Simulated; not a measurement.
`CC(C)[NH][Ti]([Cl])([Cl])[Cl]` + HCl → titanium tetrachloride + `CC(C)N` at 700 K and 1 bar (ligand exchange at a Ti–N bond).

Gas-phase electronic energies from the program, PBE0-D4/def2-TZVP geometries. CCSD(T)/CBS is the MP2 limit (def2-TZVPP, def2-QZVPP) plus CCSD(T) − MP2 in def2-TZVPP, frozen cores. This one scheme is used for every species. For Ti outer-core shells are correlated without core-valence functions, which leaves a few kJ/mol of doubt a bond. Scalar relativity is left out up to krypton. One conformer a species, not always the lowest.

| species | CCSD(T)/CBS energy (Eh) | H − E (kJ/mol) | S (J/(mol·K)) |
| --- | --- | --- | --- |
| `CC(C)[NH][Ti]([Cl])([Cl])[Cl]` | -2402.18015 | 423.5 | 653.6 |
| HCl | -460.38127 | 38.4 | 211.8 |
| `[Cl][Ti]([Cl])([Cl])[Cl]` | -2688.29434 | 77.7 | 439.4 |
| `CC(C)N` | -174.28253 | 389.3 | 410.3 |

H − E and S are ideal-gas, rigid-rotor, harmonic terms from PBE0-D4/def2-TZVP, for one conformer and one mirror image of each species. 1 Eh = 2625.50 kJ/mol, R = 8.31446 J/(mol·K).

Question: By hand: ΔE, ΔH, ΔS and ΔG.

Answer: ΔE = (-2688.29434) + (-174.28253) − (-2402.18015) − (-460.38127) = -0.01545 Eh = -40.6 kJ/mol. Δ(H − E) = 77.7 + 389.3 − 423.5 − 38.4 = 5.1, so ΔH = -35.5 kJ/mol. ΔS = 439.4 + 410.3 − 653.6 − 211.8 = -15.7 J/(mol·K). ΔG = -35.5 − 700 × (-15.7)/1000 = -24.5 kJ/mol.

Question: By hand: the equilibrium constant, and the temperature at which ΔG would vanish if ΔH and ΔS stayed fixed.

Answer: log₁₀ K = −ΔG/(RT ln 10) = 1.8. ΔG = 0 at ΔH/ΔS = 2261 K, though so small a ΔS makes that figure unsure.

ΔH outweighs TΔS. A doubt of 5 kJ/mol in ΔE shifts log₁₀ K by 0.4 here. Other conformers and mirror images would add mixing entropy, several J/(mol·K) or more a flexible species. Modes under 60 cm⁻¹, often nearly free rotors, make the harmonic entropy too high. These are equilibria of isolated gas molecules and say nothing of rates. Largest T1 diagnostic: 0.025 (customary marks: 0.02 for closed shells, 0.045 for open ones).

Wall times of runs on species here (2 to 16 atoms): CCSD(T)/def2-QZVPP single point, 0.95 s on 2 threads; PBE0-D4/def2-TZVP relaxation (4 runs), 0.65 to 73 s each on 2 to 5 threads, plus one NVIDIA H100 GPU for one of the runs; MP2/def2-QZVPP single point (3 runs), 16 to 19 s each on 4 to 5 threads, plus one NVIDIA H100 GPU for one of the runs; PBE0-D4/def2-TZVP vibrational analysis (4 runs), 1.5 s to 4.6 min each on 2 to 5 threads, plus one NVIDIA H100 GPU for one of the runs. They ran on AMD EPYC 7R13 or Arm Neoverse V2 (where recorded). Some hosts and some GPUs were shared, and the program was a development build.
